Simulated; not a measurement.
Task: These are the eigenvalues of the occupied orbitals of an atom or ion with whole-number occupations (hartree). Method: scalar-relativistic Kohn-Sham, r2SCAN, spin-unpolarised, spherical densities, finite nucleus; meta-GGA in the generalised Kohn-Sham scheme; Fermi nuclear charge, rms radius of each element as measured or else 0.836 A^(1/3) + 0.57 fm; computed with a radial shooting solver on a logarithmic mesh with Libxc functionals.

1s: -3937.165
2s: -728.8041
2p: -612.3554
3s: -182.8688
3p: -150.1304
3d: -120.1309
4s: -46.35095
4p: -35.60135
4d: -24.20643
4f: -11.96840
5s: -10.60795
5p: -7.36875
5d: -3.80262
6s: -2.31509
6p: -1.53329

Which element is it, and in what charge state? The configuration may be excited.

Result: Z = 89, actinium, charge +3: Ac3+ in [Rn]. The list shows which subshells hold electrons but not how many an open one holds; the 1s level, -3937.2 hartree, gives Z - s = 88.7 by -(Z - s)^2/2, which with screening and relativity narrows Z to a few neighbours, and the depths of the outer levels then fix element, charge and occupations together.

The calculation behind this needed 0.13 s on one thread (processor not recorded).
